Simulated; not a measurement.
Consider the ligand exchange at the Sn–F bond: `C[CH2][Sn][F]` + NH₃ → `C[CH2][Sn][NH2]` + H–F.

Calculated with an electronic-structure code (gas phase, PBE0-D4/def2-TZVP geometries, no zero-point term in ΔE). CCSD(T)/CBS adds triple-zeta CCSD(T) − MP2 to the extrapolated MP2 energy (def2 sets, frozen cores). This one scheme is used for every species. Functionals use def2-TZVPP. Elements past krypton have def2 core potentials. For Sn outer-core shells are correlated without core-valence functions, which leaves a few kJ/mol of doubt a bond. One conformer a species, not always the lowest.

```tsv
level	ΔE (eV)
r2SCAN0-D4	0.64
CAM-B3LYP-D4	0.71
CCSD/def2-SVP	0.65
CCSD/def2-TZVPP	0.57
```

Task: What does CCSD(T)/CBS give? (Best estimate.)

Result: the program gave: +0.58 eV. The listed levels differ from it by 0.06, 0.13, 0.07, -0.01 eV.

Largest T1 diagnostic among the species: 0.015.

From BLYP to BHLYP (50 % exact exchange), in def2-TZVPP and without D4, ΔE moves by −0.04 eV. At CCSD(T), def2-SVP lies +0.03 eV from the extrapolated value and def2-TZVPP −0.05 eV.

CCSD(T)/CBS has its own doubt, a few kJ/mol and more with outer-core shells, so smaller differences from it don't rank the levels.

Wall times of runs on species here (2 to 11 atoms): PBE0-D4/def2-TZVPP single point (4 runs), 0.15 to 2.8 s each; CCSD(T)/def2-TZVPP single point (4 runs), 0.25 s to 3 min each. They ran on 2 to 4 threads of various AMD EPYC and Arm Neoverse processors (where recorded). Some hosts were shared, so the times are rough. The program was a development build.
